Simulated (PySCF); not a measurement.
Here is a job for PySCF.
```python
from pyscf import gto, scf, dft
from pyscf.hessian import thermo

mol = gto.Mole()
mol.atom = '''
    C    -1.15600020   -0.02242334    0.00530154
    C     0.23878349   -0.00875042    0.00278170
    N     1.45464142    0.00174654    0.00099704
    H    -1.57784930   -0.67960103   -0.77710385
    H    -1.57970309   -0.15984663    1.01702684
    H    -1.52163727    1.01426445   -0.29540167
'''
mol.basis = '3-21g'
mol.charge = 1
mol.spin = 1
mol.verbose = 3
mol.nucprop = {4: {'mass': 2.0141018}}
mol.build()

mf = dft.UKS(mol)
mf.xc = 'b3lyp'
mf.kernel()
hess = mf.Hessian().kernel()
freq = thermo.harmonic_analysis(mf.mol, hess)
print('frequencies / cm-1', freq['freq_wavenumber'].round(1))
th = thermo.thermo(mf, freq['freq_au'], 298.15, 101325)
print('ZPE / Eh', th['ZPE'][0])
```

### Question
What total energy does PySCF with B3LYP/3-21G, frequencies give?

### Answer
-131.5879 Eh

### Question
What is the computed number of basis functions (B3LYP/3-21G, frequencies)?

### Answer
33

### Question
Estimate the Mulliken (on the basis functions themselves) charges in atom order that B3LYP/3-21G, frequencies returns for this input.

### Answer
C1 -0.63, C2 0.66, N3 -0.23, H4 0.39, H5 0.39, H6 0.42

### Question
What is the computed HOMO energy (B3LYP/3-21G, frequencies)?

### Answer
-17.26 eV

### Question
Estimate the <S^2> that B3LYP/3-21G, frequencies returns for this input.

### Answer
0.754

### Question
What zero-point energy does B3LYP/3-21G, frequencies give?

### Answer
22.9 kcal/mol, from the real modes only. The geometry wasn't relaxed at this level, and one mode is imaginary (392i cm-1) and left out, so this isn't the zero-point energy of a minimum.

These values belong to the state on which the SCF converged, which isn't shown to be the lowest.

### Question
Roughly what does it cost on one core?

### Answer
around 50 core-seconds (rough).
